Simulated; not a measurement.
The numbers below are computed, except where a source is named.
Task: Species: the radon ion Rn2+. Configuration: [Hg] 6p4. Level of theory: Dirac Kohn-Sham, PBE, spin-unpolarised, spherical densities, point nucleus; open shells are shared between the two j in proportion to 2j + 1 (a radial shooting solver on a logarithmic mesh with Libxc functionals). Some entries of the table are withheld. Estimate them.

orbital     occ.  eigenvalue (eV)  <1/r> (bohr^-1)
1s1/2          2        -98475.64            109.5
2s1/2          2        -17930.07            27.30
2p1/2          2              (1)            27.21
2p3/2          4              (2)            21.08
3s1/2          2        -4411.497              (3)
3p1/2          2        -4102.689            9.884
3p3/2          4        -3480.280            8.273
3d3/2          4        -2981.132            8.175
3d5/2          6        -2850.890            7.830
4s1/2          2        -1066.718            4.257
4p1/2          2        -930.7957            4.145
4p3/2          4        -774.3495            3.590
4d3/2          4        -555.0260            3.400
4d5/2          6        -525.8935            3.279
4f5/2          6        -239.6357            2.975
4f7/2          8        -232.5948            2.929
5s1/2          2        -220.7107            1.822
5p1/2          2        -171.5265            1.705
5p3/2          4        -138.8191            1.502
5d3/2          4              (4)            1.251
5d5/2          6              (5)            1.207
6s1/2          2         -40.3667           0.7216
6p1/2    1.33333              (6)           0.6212
6p3/2    2.66667              (7)           0.5482
7s1/2          0         -11.6646           0.3025
6d3/2          0         -10.8378           0.3631
6d5/2          0         -10.5081           0.3526

Result: 
(1) 2p1/2 eigenvalue (eV): -17246.88
(2) 2p3/2 eigenvalue (eV): -14495.14
(3) 3s1/2 <1/r> (bohr^-1): 9.983
(4) 5d3/2 eigenvalue (eV): -68.4394
(5) 5d5/2 eigenvalue (eV): -63.9977
(6) 6p1/2 eigenvalue (eV): -28.1492
(7) 6p3/2 eigenvalue (eV): -23.7617

Cost: the calculation behind this took 0.29 s (wall time) on one thread (processor not recorded).
